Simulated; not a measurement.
The numbers below are computed, except where a source is named.
Isoelectronic series with 20 electrons, all held in the configuration [Ar] 4s2, which need not be the ground one along the series. Code: a radial shooting solver on a logarithmic mesh with Libxc functionals. Model: scalar-relativistic Kohn-Sham, r2SCAN, spin-polarised, spherical densities, finite nucleus; meta-GGA in the generalised Kohn-Sham scheme; Fermi nuclear charge, rms radius of each element as measured or else 0.836 A^(1/3) + 0.57 fm. Total energies (hartree) and orbital eigenvalues (eV):

ion    E (hartree)         4s         3p         3s         2p
Ca      -680.51084    -3.8318   -28.9530   -48.9346  -339.1371
V3+     -946.34516   -32.9923   -93.6321  -121.9461  -564.0672
Fe6+   -1258.90913   -79.9007  -188.4349  -225.5476  -853.9639
Cu9+   -1618.49006  -143.2644  -311.7645  -358.2152  -1207.261
Ge12+  -2025.52205  -222.7960  -463.2588  -519.7286  -1623.714
Br15+  -2480.53539  -318.4548  -642.8491  -710.2002  -2103.435
Sr18+  -2984.14337  -430.3073  -850.5909  -929.9001  -2646.714
Nb21+  -3537.04084  -558.4835  -1086.609  -1179.203  -3253.947
Ru24+  -4140.00677  -703.1592  -1351.077  -1458.567  -3925.618
Ag27+  -4793.91529  -864.5501  -1644.204  -1768.533  -4662.278
Sn30+  -5499.72705  -1042.908  -1966.232  -2109.714  -5464.545
I33+   -6258.51164  -1238.521  -2317.432  -2482.809  -6333.095
Ba36+   -7071.4491  -1451.715  -2698.105  -2888.604  -7268.669
Pr39+   -7939.8459  -1682.858  -3108.577  -3327.979  -8272.062
Sm42+   -8865.1034  -1932.355  -3549.203  -3801.904  -9344.136
Tb45+   -9848.8855  -2200.673  -4020.365  -4311.505  -10485.80
Er48+  -10892.8181  -2488.306  -4522.475  -4857.963  -11698.05
Lu51+  -11998.9180  -2795.833  -5055.973  -5442.679  -12981.91
W54+   -13169.3948  -3123.896  -5621.325  -6067.213  -14338.48
Ir57+  -14406.5391  -3473.192  -6219.035  -6733.251  -15768.95
Hg60+  -15712.9942  -3844.511  -6849.633  -7442.727  -17274.55
Bi63+  -17091.7429  -4238.746  -7513.683  -8197.830  -18856.58
Rn66+  -18545.8029  -4656.845  -8211.790  -9000.894  -20516.44
Ac69+  -20079.6280  -5100.060  -8944.573  -9855.050  -22255.53

Run times: 24 timed runs behind this took 0.1 to 0.18 s of wall time each (median 0.11 s), on one thread (processor not recorded).
